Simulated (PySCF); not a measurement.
## Steps of a relaxation of [La(COT)2]−

[La(COT)2]− (singlet). PySCF 2.14.0, RKS PBE, La lcecp-1-SVP with ECP46, C def2-SVP, H def2-SVP; non-relativistic Hamiltonian with scalar-relativistic core potentials where named; density fitting; no spin-orbit coupling. Origin of the start: template. Columns: position (Å) and force (eV/Å). Energies are counted from the last step; some of the 10 steps are shown. Forces carry noise of the integration grid, about 0.01 to 0.03 eV/Å.

Run from Python with OMP_NUM_THREADS=8. Where DIIS fails, smearing, a level shift and second-order steps follow.
It took 5.8 min on 8 threads of Arm Neoverse N1, with other jobs on the host, from the converged density of the start.

```xyz
33
step 0  E = 0.890 eV
La    0.0000    0.0000    0.0000     0.00    0.00    0.00
C     1.7870    0.4788    1.9390     0.08    0.02    0.59
C     0.9250    1.6021    1.9390     0.04    0.07    0.59
C    -0.4788    1.7870    1.9390    -0.02    0.08    0.59
C    -1.6021    0.9250    1.9390    -0.07    0.04    0.59
C    -1.7870   -0.4788    1.9390    -0.08   -0.02    0.59
C    -0.9250   -1.6021    1.9390    -0.04   -0.07    0.59
C     0.4788   -1.7870    1.9390     0.02   -0.08    0.59
C     1.6021   -0.9250    1.9390     0.07   -0.04    0.59
H     2.8398    0.7609    1.9890     0.39    0.10   -0.19
H     1.4700    2.5461    1.9890     0.20    0.35   -0.20
H    -0.7609    2.8398    1.9890    -0.10    0.39   -0.19
H    -2.5461    1.4700    1.9890    -0.35    0.20   -0.20
H    -2.8398   -0.7609    1.9890    -0.39   -0.10   -0.19
H    -1.4700   -2.5461    1.9890    -0.20   -0.35   -0.20
H     0.7609   -2.8398    1.9890     0.10   -0.39   -0.19
H     2.5461   -1.4700    1.9890     0.35   -0.20   -0.20
C     1.7870   -0.4788   -1.9390     0.08   -0.02   -0.59
C     0.9250   -1.6021   -1.9390     0.04   -0.07   -0.59
C    -0.4788   -1.7870   -1.9390    -0.02   -0.08   -0.59
C    -1.6021   -0.9250   -1.9390    -0.07   -0.04   -0.59
C    -1.7870    0.4788   -1.9390    -0.08    0.02   -0.59
C    -0.9250    1.6021   -1.9390    -0.04    0.07   -0.59
C     0.4788    1.7870   -1.9390     0.02    0.08   -0.59
C     1.6021    0.9250   -1.9390     0.07    0.04   -0.59
H     2.8398   -0.7609   -1.9890     0.39   -0.10    0.19
H     1.4700   -2.5461   -1.9890     0.20   -0.35    0.20
H    -0.7609   -2.8398   -1.9890    -0.10   -0.39    0.19
H    -2.5461   -1.4700   -1.9890    -0.35   -0.20    0.20
H    -2.8398    0.7609   -1.9890    -0.39    0.10    0.19
H    -1.4700    2.5461   -1.9890    -0.20    0.35    0.20
H     0.7609    2.8398   -1.9890     0.10    0.39    0.19
H     2.5461    1.4700   -1.9890     0.35    0.20    0.20
```

```xyz
33
step 3  E = 0.110 eV
La    0.0000    0.0000    0.0000     0.00    0.00    0.00
C     1.8054    0.4848    2.0579     0.04    0.01    0.08
C     0.9339    1.6194    2.0579     0.02    0.04    0.08
C    -0.4848    1.8054    2.0579    -0.01    0.04    0.08
C    -1.6194    0.9339    2.0579    -0.04    0.02    0.08
C    -1.8054   -0.4848    2.0579    -0.04   -0.01    0.08
C    -0.9339   -1.6194    2.0579    -0.02   -0.03    0.08
C     0.4848   -1.8054    2.0579     0.01   -0.04    0.08
C     1.6194   -0.9339    2.0579     0.04   -0.02    0.08
H     2.8724    0.7710    1.9541    -0.20   -0.05    0.04
H     1.4859    2.5762    1.9541    -0.10   -0.18    0.04
H    -0.7710    2.8724    1.9541     0.05   -0.20    0.04
H    -2.5762    1.4859    1.9541     0.18   -0.10    0.04
H    -2.8724   -0.7710    1.9541     0.20    0.05    0.04
H    -1.4859   -2.5762    1.9541     0.10    0.18    0.04
H     0.7710   -2.8724    1.9541    -0.05    0.20    0.04
H     2.5762   -1.4859    1.9541    -0.18    0.10    0.04
C     1.8054   -0.4848   -2.0579     0.04   -0.01   -0.08
C     0.9339   -1.6194   -2.0579     0.02   -0.04   -0.08
C    -0.4848   -1.8054   -2.0579    -0.01   -0.04   -0.08
C    -1.6194   -0.9339   -2.0579    -0.04   -0.02   -0.08
C    -1.8054    0.4848   -2.0579    -0.04    0.01   -0.08
C    -0.9339    1.6194   -2.0579    -0.02    0.03   -0.08
C     0.4848    1.8054   -2.0579     0.01    0.04   -0.08
C     1.6194    0.9339   -2.0579     0.04    0.02   -0.08
H     2.8724   -0.7710   -1.9541    -0.20    0.05   -0.04
H     1.4859   -2.5762   -1.9541    -0.10    0.18   -0.04
H    -0.7710   -2.8724   -1.9541     0.05    0.20   -0.04
H    -2.5762   -1.4859   -1.9541     0.18    0.10   -0.04
H    -2.8724    0.7710   -1.9541     0.20   -0.05   -0.04
H    -1.4859    2.5762   -1.9541     0.10   -0.18   -0.04
H     0.7710    2.8724   -1.9541    -0.05   -0.20   -0.04
H     2.5762    1.4859   -1.9541    -0.18   -0.10   -0.04
```

```xyz
33
step 6  E = 0.013 eV
La    0.0000    0.0000    0.0000     0.00    0.00    0.00
C     1.7957    0.4825    2.1281    -0.02   -0.01   -0.01
C     0.9285    1.6110    2.1281    -0.01   -0.02   -0.01
C    -0.4825    1.7957    2.1281     0.01   -0.02   -0.01
C    -1.6110    0.9285    2.1281     0.02   -0.01   -0.01
C    -1.7957   -0.4825    2.1281     0.02    0.01   -0.01
C    -0.9285   -1.6110    2.1281     0.01    0.02   -0.01
C     0.4825   -1.7957    2.1281    -0.01    0.02   -0.01
C     1.6110   -0.9285    2.1281    -0.02    0.01   -0.01
H     2.8544    0.7671    2.0247     0.08    0.02    0.03
H     1.4760    2.5607    2.0247     0.04    0.07    0.03
H    -0.7671    2.8544    2.0247    -0.02    0.08    0.03
H    -2.5607    1.4760    2.0247    -0.07    0.04    0.03
H    -2.8544   -0.7671    2.0247    -0.08   -0.02    0.03
H    -1.4760   -2.5607    2.0247    -0.04   -0.07    0.03
H     0.7671   -2.8544    2.0247     0.02   -0.08    0.03
H     2.5607   -1.4760    2.0247     0.07   -0.04    0.03
C     1.7957   -0.4825   -2.1281    -0.02    0.01    0.01
C     0.9285   -1.6110   -2.1281    -0.01    0.02    0.01
C    -0.4825   -1.7957   -2.1281     0.01    0.02    0.01
C    -1.6110   -0.9285   -2.1281     0.02    0.01    0.01
C    -1.7957    0.4825   -2.1281     0.02   -0.01    0.01
C    -0.9285    1.6110   -2.1281     0.01   -0.02    0.01
C     0.4825    1.7957   -2.1281    -0.01   -0.02    0.01
C     1.6110    0.9285   -2.1281    -0.02   -0.01    0.01
H     2.8544   -0.7671   -2.0247     0.08   -0.02   -0.03
H     1.4760   -2.5607   -2.0247     0.04   -0.07   -0.03
H    -0.7671   -2.8544   -2.0247    -0.02   -0.08   -0.03
H    -2.5607   -1.4760   -2.0247    -0.07   -0.04   -0.03
H    -2.8544    0.7671   -2.0247    -0.08    0.02   -0.03
H    -1.4760    2.5607   -2.0247    -0.04    0.07   -0.03
H     0.7671    2.8544   -2.0247     0.02    0.08   -0.03
H     2.5607    1.4760   -2.0247     0.07    0.04   -0.03
```

Q: Where does the relaxation end?

A: It converges at step 9 in D8:
```xyz
33
step 9  E = 0
La    0.0000    0.0000    0.0000
C     1.7970    0.4832    2.1421
C     0.9290    1.6123    2.1421
C    -0.4832    1.7970    2.1421
C    -1.6123    0.9290    2.1421
C    -1.7970   -0.4832    2.1421
C    -0.9290   -1.6123    2.1421
C     0.4832   -1.7970    2.1421
C     1.6123   -0.9290    2.1421
H     2.8599    0.7689    2.0651
H     1.4786    2.5660    2.0651
H    -0.7689    2.8599    2.0651
H    -2.5660    1.4786    2.0651
H    -2.8599   -0.7689    2.0651
H    -1.4786   -2.5660    2.0651
H     0.7689   -2.8599    2.0651
H     2.5660   -1.4786    2.0651
C     1.7970   -0.4832   -2.1421
C     0.9290   -1.6123   -2.1421
C    -0.4832   -1.7970   -2.1421
C    -1.6123   -0.9290   -2.1421
C    -1.7970    0.4832   -2.1421
C    -0.9290    1.6123   -2.1421
C     0.4832    1.7970   -2.1421
C     1.6123    0.9290   -2.1421
H     2.8599   -0.7689   -2.0651
H     1.4786   -2.5660   -2.0651
H    -0.7689   -2.8599   -2.0651
H    -2.5660   -1.4786   -2.0651
H    -2.8599    0.7689   -2.0651
H    -1.4786    2.5660   -2.0651
H     0.7689    2.8599   -2.0651
H     2.5660    1.4786   -2.0651
```

Q: How did the contacts change?

A: 
```
      contact  start (Å)  end (Å)
 La1–C2 (COT)      2.680    2.837
La1–C18 (COT)      2.680    2.837
 La1–C3 (COT)      2.680    2.837
La1–C19 (COT)      2.680    2.837
```
